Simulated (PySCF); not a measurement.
Finite-field polarisability of In+ (indium, charge +1)

[Kr] 4d10 5s2, closed-shell 1S. All numbers are calculated (PySCF 2.14, scalar relativity through the core potential, in aug-cc-pVTZ-PP with ECP28MDF (6s5p4d2f, 55 functions)). Frozen: 4s2 4p6 4d10. Energy changes in a uniform field (μhartree):

```
axis  F (au)        HF       MP2      CCSD   CCSD(T)
   x  0.0026   -99.196   -96.020   -93.843   -93.843
   x  0.0052  -396.876  -384.173  -375.469  -375.469
```

**Question.** Derive α along x at CCSD(T) from the two fields.

**Answer.** With ΔE = −αF²/2 − γF⁴/24, α = −(16 ΔE(F) − ΔE(2F))/(6F²) = 27.76 bohr³.

**Question.** And the mean polarisability at each level?

**Answer.** HF 29.35, MP2 28.41, CCSD 27.76, CCSD(T) 27.76 bohr³.
